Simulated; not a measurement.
Calculated with an electronic-structure code (gas phase, PBE0-D4/def2-TZVP geometries, no zero-point term in ΔE). CCSD(T)/CBS is the MP2 limit (def2-TZVPP, def2-QZVPP) plus CCSD(T) − MP2 in def2-TZVPP, frozen cores. Functionals use def2-TZVPP. Elements past krypton have def2 core potentials. For Te outer-core shells are correlated without core-valence functions, which leaves a few kJ/mol of doubt a bond. Each species was taken in one conformer, which may not be the lowest.

`[AlH2][O]CCCl` + H₂Te → `ClC[TeH]` + `C[O][AlH2]`  (substitution at a C–C bond)

```tsv
level	ΔE (kJ/mol)
BLYP-D4	20.6
r2SCAN0-D4	32.8
PBE0	29.2
CAM-B3LYP	32.9
HF/def2-TZVPP	38.3
HF/def2-QZVPP	37.5
HF/CBS(def2)	37.4
MP2/CBS(def2)	18.2
```

Problem. What does CCSD(T)/CBS give? (Estimate.)

Solution. The program gave: +24.4 kJ/mol. The listed levels differ from it by -3.8, 8.4, 4.8, 8.5, 13.9, 13.1, 13.0, -6.2 kJ/mol.

Problem. What do rigid-rotor, harmonic-oscillator terms from PBE0-D4/def2-TZVP frequencies (298.15 K, 1 bar) make of the CCSD(T)/CBS value? (Estimate.)

Solution. Computed: ΔZPE = +6.6 kJ/mol, ΔH = +30.7 kJ/mol, ΔS = 21 J/(mol·K), ΔG = +24.5 kJ/mol. Modes under 50 cm⁻¹ make the entropy rough.

Largest T1 diagnostic among the species: 0.012.

From BLYP to BHLYP (50 % exact exchange), in def2-TZVPP and without D4, ΔE moves by +11.8 kJ/mol. In def2-TZVPP, CCSD(T) changes the Hartree–Fock value by −7.5 kJ/mol (the triples alone add −1.8 kJ/mol) and MP2 changes it by −13.7 kJ/mol.

CCSD(T)/CBS has its own doubt, a few kJ/mol and more with outer-core shells, so smaller differences from it don't rank the levels.

Wall-clock times of runs on species here (3 to 11 atoms): BLYP-D4/def2-TZVPP single point (4 runs), 0.25 to 2.5 s each on 2 to 4 threads; CCSD(T)/def2-QZVPP single point, 3 s on 2 threads; PBE0-D4/def2-TZVP relaxation (4 runs), 1.4 to 54 s each on 2 to 4 threads; PBE0-D4/def2-TZVP vibrational analysis (4 runs), 1.5 s to 3.1 min each on 2 to 4 threads. They ran on Arm Neoverse V1 or Arm Neoverse V2 (where recorded). Some hosts were shared, and the program was a development build.
